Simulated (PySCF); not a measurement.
C3H5F3Se2.
Numbering: `[CH3:1][Se:2][Se:3][CH2:4][C:5]([F:6])([F:7])[F:8]` (hydrogens: H9, H10, H11 on C1; H12, H13 on C4)

Computed with PySCF at CAM-B3LYP/def2-SVPD, non-relativistic, on one gas-phase PBE0-D3(BJ)/def2-SVP geometry that isn't relaxed in the solvent. The solvent is an IEF-PCM continuum (van der Waals radii × 1.2), and excitations are vertical TDDFT with non-equilibrium linear response and a frozen core. Specific hydrogen bonds and non-electrostatic terms are outside this model. Spin–orbit coupling is left out although an atom past zinc is present.

Gas-phase singlets (H = HOMO, L = LUMO):

| state | E (eV) | λ (nm) | f | leading configurations |
| --- | --- | --- | --- | --- |
| S1 | 3.965 | 313 | 0.003 | H→L 95% |
| S2 | 4.203 | 295 | 0.005 | H-1→L 94% |
| S3 | 5.537 | 224 | 0.002 | H-1→L+1 67%, H-1→L+2 13% |
| S4 | 5.664 | 219 | 0.001 | H→L+2 38%, H→L+3 22%, H→L+1 20% |
| S5 | 5.946 | 209 | 0.004 | H→L+1 65%, H→L+2 11% |

Task: How does the list change in cyclohexane (ε = 2.017)?

Result: 
| state | E (eV) | λ (nm) | f | leading configurations | change by rank (eV) |
| --- | --- | --- | --- | --- | --- |
| S1 | 3.974 | 312 | 0.004 | H→L 95% | +0.009 |
| S2 | 4.218 | 294 | 0.007 | H-1→L 94% | +0.015 |
| S3 | 5.538 | 224 | 0.003 | H-1→L+1 75% | +0.001 |
| S4 | 5.674 | 219 | 0.001 | H→L+2 53%, H→L+3 19%, H→L+1 10% | +0.010 |
| S5 | 5.922 | 209 | 0.006 | H→L+1 74% | -0.024 |

Task: Give the list for dimethylsulfoxide (ε = 46.83), n² = 2.19.

Result: 
```csv
state,E (eV),λ (nm),f,leading configurations,change by rank (eV)
S1,4.022,308,0.004,H→L 95%,+0.057
S2,4.267,291,0.008,H-1→L 94%,+0.064
S3,5.568,223,0.004,H-1→L+1 77%,+0.031
S4,5.691,218,0.003,H→L+2 80%,+0.027
S5,5.934,209,0.005,H→L+1 81%,-0.012
```

Task: The ground-state energy changes by -0.228 eV from gas to dimethylsulfoxide. By how much does the total energy of gas-phase S1 change?

Result: E(S1) = E(S0) + excitation energy, so it changes by -0.228 + 0.057 = -0.171 eV: it is lowered less than the ground state, which is what a blue shift means. This is the vertical state, with the slow part of the continuum still set for S0.

Task: How do the frontier levels move from gas to dimethylsulfoxide?

Result: 
| orbital | gas (eV) | solvent (eV) | change (eV) | Löwdin shares, gas | Löwdin shares, solvent |
| --- | --- | --- | --- | --- | --- |
| LUMO+2 | 0.79 | 1.04 | +0.25 | Se2 35 %, Se3 23 %, C1 9 %, H10 7 % | Se2 61 %, Se3 12 %, C1 10 % |
| LUMO+1 | 0.68 | 0.84 | +0.16 | Se3 48 %, Se2 21 %, C4 11 %, C1 5 % | Se3 58 %, Se2 16 %, C4 12 % |
| LUMO | -0.53 | -0.33 | +0.20 | Se2 44 %, Se3 43 %, C4 4 %, C1 4 % | Se2 44 %, Se3 43 %, C4 4 %, C1 4 % |
| HOMO | -8.16 | -8.02 | +0.14 | Se2 70 %, Se3 10 %, C1 10 %, C4 5 % | Se2 70 %, Se3 10 %, C1 10 %, C4 5 % |
| HOMO-1 | -8.38 | -8.25 | +0.13 | Se3 68 %, Se2 12 %, C4 8 %, C1 6 % | Se3 68 %, Se2 12 %, C4 8 %, C1 6 % |
| HOMO-2 | -10.25 | -10.06 | +0.19 | Se2 40 %, Se3 40 %, C1 7 %, C4 6 % | Se2 40 %, Se3 39 %, C1 8 %, C4 6 % |
| HOMO-3 | -11.58 | -11.37 | +0.21 | Se2 31 %, Se3 26 %, C1 18 %, C4 10 % | Se2 32 %, Se3 25 %, C1 19 %, C4 9 % |

The HOMO–LUMO gap goes from 7.63 to 7.70 eV. Rows go by rank; for LUMO+1 and LUMO+2 the atom shares or the degeneracy differ between the runs, so the row needn't follow one orbital.

Conformer computed: `[CH3:1][Se:2][Se:3][CH2:4][C:5]([F:6])([F:7])[F:8]`: C1–Se2–Se3–C4 92°, Se2–Se3–C4–C5 84°, Se3–C4–C5–F6 61°.

Run times: 3 timed runs behind this (TDDFT CAM-B3LYP/def2-SVPD; inputs of 13 atoms) took 81 s to 1.7 min of wall time each, on one thread (processor not recorded).
